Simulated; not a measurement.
Reactions of C$_{2}$H$_{9}$GeN, SMILES `C[CH2][GeH2][NH2]`.

Calculated with an electronic-structure code (gas phase, PBE0-D4/def2-TZVP geometries, no zero-point term in ΔE). CCSD(T)/CBS adds triple-zeta CCSD(T) − MP2 to the extrapolated MP2 energy (def2 sets, frozen cores). This one scheme is used for every species, atoms too. For atomizations the MP2-based limit and the directly extrapolated one differ by several kJ/mol either way, and by 10 to 25 for some Ge, Se and Sn compounds, so smaller differences from it don't rank the levels. Functionals use def2-TZVPP. B3LYP here is the variant with VWN-RPA as its local correlation; programs differ in this. Open shells (•) are unrestricted, without spin–orbit coupling. Spin–orbit coupling would lower the free atoms: a little for C; clearly for Ge. def2 core potentials past Kr. Bonds to Br, Ge, Sb are less sure, by a few kJ/mol each and by 10 to 20 or more in all where they break to atoms, as the def2 sets lack core-valence functions. Scalar relativity is left out up to krypton. One conformer a species, not always the lowest.

```
                                                                          reaction  PBE-D4 (kJ/mol)  B2PLYP (kJ/mol)  ωB97M-V (kJ/mol)  B3LYP-D4 (kJ/mol)  CCSD(T)/CBS(def2) (kJ/mol)
`C[CH2][GeH2][NH2]` + `[SiH3][CH2][SbH2]` → `C[CH2][GeH3]` + `N[CH]([SiH3])[SbH2]`               91              105               103                 99                         104
                           `C[CH2][GeH2][NH2]` + `FCS` → `[NH2][GeH2][S]CF` + `CC`              -81              -79               -77                -81                         -74
               `C[CH2][GeH2][NH2]` + `ClB(Cl)Br` → `[NH2][GeH2][Cl]` + `CCB(Cl)Br`              -38              -43               -45                -44                         -40
                                         `C[CH2][GeH2][NH2]` → `[CH3][GeH2][CH2]N`               50               56                54                 54                          56
             `C[CH2][GeH2][NH2]` + `N[SiH](O)F` → `[NH2][GeH2][O][SiH](N)F` + `CC`              -75              -83               -81                -86                         -77
                                   `C[CH2][GeH2][NH2]` + H₂ → `C[CH2][GeH3]` + NH₃              -22              -22               -21                -21                         -20
                                              `C[CH2][GeH2][NH2]` → `CC[NH][GeH3]`               53               54                55                 52                          58
                                      `C[CH2][GeH2][NH2]` → 2 C• + Ge• + 9 H• + N•             4537             4448              4495               4496                        4506
           `C[CH2][GeH2][NH2]` + `N[SiH](O)Cl` → `[NH2][GeH2][O][SiH](N)Cl` + `CC`              -76              -84               -83                -88                         -79
                             `C[CH2][GeH2][NH2]` + CH₄ → `C[CH2][GeH2][CH3]` + NH₃               17               22                19                 21                          17
```

Largest T1 diagnostic: 0.013, for `N[CH]([SiH3])[SbH2]`.

Wall-clock times of runs on species here (2 to 14 atoms): PBE-D4/def2-TZVPP single point (20 runs), 0.1 to 6.5 s each on 2 to 4 threads, plus one NVIDIA H100 GPU for 2 of the runs; PBE0-D4/def2-TZVPP single point (20 runs), 0.05 to 7.5 s each on 2 to 4 threads, plus one NVIDIA H100 GPU for 2 of the runs; B97M-V/def2-TZVPP single point (15 runs), 0.15 to 14 s each on 2 to 4 threads; wB97M-V/def2-TZVPP single point (20 runs), 0.15 to 22 s each on 2 to 4 threads, plus one NVIDIA H100 GPU for 2 of the runs; PBE0-D4/def2-TZVP relaxation (20 runs), 0.15 to 57 s each on 2 to 4 threads, plus one NVIDIA H100 GPU for 4 of the runs; PBE0-D4/def2-TZVP vibrational analysis (15 runs), 0.15 s to 3.6 min each on 2 to 4 threads, plus one NVIDIA H100 GPU for one of the runs. They ran on various AMD EPYC and Arm Neoverse processors (where recorded). Some hosts and some GPUs were shared, so the times are rough. The program was a development build.
